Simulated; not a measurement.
`C#C[Se]C` + `BF` → `C#C[Se]BF` + CH₄  (formal exchange of groups at the Se–C bond)

Computed with an electronic-structure code on PBE0-D4/def2-TZVP structures; ΔE is electronic, products minus reactants. CCSD(T)/CBS is the MP2 limit (def2-TZVPP, def2-QZVPP) plus CCSD(T) − MP2 in def2-TZVPP, frozen cores. This one scheme is used for every species. For Se outer-core shells are correlated without core-valence functions, which leaves a few kJ/mol of doubt a bond. Scalar relativity is left out up to krypton. One conformer a species, not always the lowest.

```csv
level,ΔE (eV)
CCSD(T)/def2-SVP,-1.28
CCSD/def2-TZVPP,-1.16
HF/CBS(def2),-1.07
MP2/CBS(def2),-1.20
```

Question: What does CCSD(T)/CBS give? (Best estimate.)

Answer: the program gave: -1.19 eV. The listed levels differ from it by -0.09, 0.03, 0.12, -0.01 eV.

Largest T1 diagnostic among the species: 0.013.

At CCSD(T), def2-SVP lies −0.09 eV from the extrapolated value and def2-TZVPP +0.02 eV. Leaving LDA and LC-ωPBE aside and taking each functional with its dispersion term where it has one, the values, not all of them listed here, spread over 0.14 eV, from B97M-V to ωB97X-V. LDA lies −0.08 eV from PBE without D4. In def2-TZVPP, CCSD(T) changes the Hartree–Fock value by −0.10 eV (the triples alone add −0.02 eV) and MP2 changes it by −0.10 eV.

CCSD(T)/CBS has its own doubt, a few kJ/mol and more with outer-core shells, so smaller differences from it don't rank the levels.

Wall times of runs on species here (4 to 8 atoms): PBE0-D4/def2-TZVPP single point (4 runs), 0.25 to 3.9 s each; CCSD(T)/def2-QZVPP single point (2 runs), 4.8 s each; PBE0-D4/def2-TZVP relaxation (4 runs), 0.85 to 41 s each; PBE0-D4/def2-TZVP vibrational analysis (4 runs), 1.7 s to 2.8 min each. They ran on 2 threads of Arm Neoverse V1 or Intel Xeon Platinum 8259CL (where recorded). Some hosts were shared with other jobs. The program was a development build.
